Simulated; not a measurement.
Consider the isomerisation: `N[SiH2]C(F)S` → `CS[SiH](N)F`.

Program: an electronic-structure code. Geometries: PBE0-D4/def2-TZVP. ΔE: electronic, gas phase. CBS: MP2 limit from def2 TZ/QZ plus the TZ coupled-cluster correction, frozen cores. DFT in def2-TZVPP. One conformer a species, not always the lowest.

```json
{"level": "ωB97X-V", "ΔE (kcal/mol)": "-72.2"}
{"level": "r2SCAN", "ΔE (kcal/mol)": "-73.6"}
{"level": "CCSD(T)/def2-TZVPP", "ΔE (kcal/mol)": "-73.8"}
{"level": "HF/def2-QZVPP", "ΔE (kcal/mol)": "-77.9"}
```

Task: What does CCSD(T)/CBS give? (An estimate is asked.)

Result: The calculation gave: -75.1 kcal/mol. The listed levels differ from it by 2.9, 1.5, 1.3, -2.8 kcal/mol.

Largest T1 diagnostic among the species: 0.012.

From PBE to PBE0 (25 % exact exchange), in def2-TZVPP and without D4, ΔE moves by −2.8 kcal/mol.

CCSD(T)/CBS has its own doubt, a few kJ/mol and more with outer-core shells, so smaller differences from it don't rank the levels.

Wall times of runs on species here (11 atoms): PBE0-D4/def2-TZVPP single point (2 runs), 1.9 to 3.6 s each; CCSD(T)/def2-TZVPP single point (2 runs), 42 s to 3.3 min each. They ran on 4 threads of Arm Neoverse V1 or Intel Xeon 6975P-C. The hosts were shared, so the times are rough. The program was a development build.
